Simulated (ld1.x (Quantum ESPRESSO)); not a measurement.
# Reading a pseudo-wave (Cf)

Columns: radius, all-electron u(r) and pseudo u(r) of the 6p shell (level -38.53 eV) of californium in the configuration [Xe] 4f14 5d10 6s2 5f10 6p6 6d0 7s0 7p0; PW91, scalar-relativistic, RRKJ scheme, ld1.x (Quantum ESPRESSO) 7.5.

```csv
r (bohr),all-electron,pseudo
0.150,-0.0310,0.0032
0.300,0.2178,0.0207
0.450,-0.3616,0.0710
0.600,-0.4420,0.1709
0.750,-0.1072,0.3223
0.900,0.3046,0.5066
1.050,0.6260,0.6892
1.200,0.8212,0.8325
1.350,0.9081,0.9115
1.500,0.9171,0.9220
1.650,0.8764,0.8793
1.800,0.8071,0.8074
1.950,0.7242,0.7242
2.100,0.6374,0.6374
2.250,0.5529,0.5529
2.400,0.4740,0.4740
2.550,0.4026,0.4026
2.700,0.3395,0.3395
2.850,0.2845,0.2845
3.000,0.2373,0.2373
3.150,0.1972,0.1972
3.300,0.1634,0.1634
3.450,0.1350,0.1350
3.600,0.1113,0.1113
3.750,0.0916,0.0916
3.900,0.0752,0.0752
```

(1) How many radial nodes do the two functions have?

(2) At about which radius was the pseudo-wave matched?

(3) Where does each function peak?

(4) Is the pseudo-wave norm-conserving?

Answers

(1) The all-electron 6p function has n − l − 1 = 4 (the table is too coarse to show those close to the nucleus); the pseudo-wave has 0, since the states of the same l below it are removed with the core.

(2) 1.90 bohr, where the columns begin to agree (steps of 0.15 bohr).

(3) Outermost all-electron maximum near 1.50 bohr, pseudo maximum near 1.50 bohr (to the table’s step).

(4) Yes: the RRKJ scheme keeps the norm inside the radius equal to the all-electron one, which fixes the energy derivative of the logarithmic derivative at the level.

Cost: the calculation behind this took 3.6 s on one thread (processor not recorded).
